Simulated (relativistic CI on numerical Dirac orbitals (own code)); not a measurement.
Calculated at this level of theory: Dirac-Coulomb-Breit CI, orbitals from a KLI potential per configuration, QED by a radiative potential, unscaled Slater integrals (own radial code, finite nucleus).

The strongest absorption lines from the ground level of an ion, among the configurations computed and to levels below about 4840 eV (vacuum wavelength in Å, gf): 2.7052 (0.57), 2.7320 (0.66), 2.7502 (1.5), 2.7813 (0.93), 2.9874 (0.85), 2.9967 (0.55), 12.965 (1.5), 13.545 (0.51).

Problem. Which ion is it?
A. Lv90+
B. Ds84+
C. Rf76+
D. Rf78+

Solution. D. Rf78+ has 26 electrons and the ground level 3s²3p⁶3d⁸ ³F4; the strongest line goes to 3s²3p⁵3d⁹ ³D°3. The pattern of lines fixes the number of electrons, and along that sequence the line energies rise steadily with the charge (about as its square where n changes within one kind of shell, about linearly where n is kept but much faster in heavy ions where fine structure, which grows about as Z⁴, sets the gap, and irregularly where shells cross), which fixes Z. Configurations outside the model, such as inner-shell arrays, can give stronger lines. At this charge energies of transitions that change n are usually good to better than 1 %, and those within a shell (Δn = 0) to a few per cent.

LS names give the leading component of a level, which can be under half, so a name can repeat, a term be missing and a line seem to break the LS rules.

The run behind this took 1.2 s (wall time) on one thread (processor not recorded).
